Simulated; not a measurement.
```yaml
crystal:
  periodic: [false, false, false]
  atoms:
    - {symbol: Pd, position_ang: [-0.367654, 1.107803, -0.033184]}
    - {symbol: Pd, position_ang: [0.367670, -1.107878, 0.033186]}
    - {symbol: O, position_ang: [-1.482511, -0.490934, 0.036064]}
    - {symbol: O, position_ang: [1.482505, 0.490998, -0.036056]}
basis:
  gaussian: {orbitals: def2-TZVP, initial_orbitals: start.molden}
hamiltonian: {xc: pbe}
correlation: {method: rpa}
scf: {omitted_lower_state_checks: [starts]}
```

The file start.molden holds the orbitals of an earlier run on this structure, at another level or in another basis.

```sh
$ dft run in.yaml --threads 4 --pin off --events-out ev --progress --plain --max-ram 3916MiB
```

It prints (some lines left out):

```
Functional definition: PBE
1180 factors; integrals over basis functions are off by at most 4.6e-4 eV
mean field evaluation 1: about -11051.0630 eV, gradient 8.5e0 eV
mean field evaluation 2: about -11051.2002 eV, gradient 1.5e-1 eV
mean field evaluation 4: about -11051.1972 eV, gradient 5.7e-4 eV
mean field evaluation 8: about -11051.1850 eV, gradient 2.8e0 eV
mean field evaluation 16: about -11051.2005 eV, gradient 1.4e-1 eV
mean field -11051.20113863 eV, -406.1241510716 hartree, gradient 2.9e-6 eV, S^2 0.000000; 1 other end points of the search recorded, 0 dependent functions left out; unrestricted orbitals would lower it
mean field evaluation 32: about -10981.7951 eV, gradient 3.4e0 eV
2 core orbitals not correlated: weight in the atoms' cores, before any rotation towards them, 1.000 or more for the frozen orbitals, at most 0.000 for the correlated occupied ones
reference -10979.14644150 eV, -403.4761897922 hartree; 24, 24 occupied and 116, 116 virtual orbitals, 1180 factors
Error: the energy between an occupied orbital and the lowest state that it is excited into in its spin channel is -0.2329 eV and must be positive: a state without a gap has no random-phase energy
```

Problem. Can the result of this run be used?

Solution. No. The run stopped with an error. The reference has no gap: an occupied orbital lies above an empty one, and the correlation energy can't be formed.

Cost: the run behind this (4 atoms in its input) lasted 4.2 s of wall time on 4 threads of Intel Xeon 6975P-C. The host was shared, so the time is rough. The program was a development build.
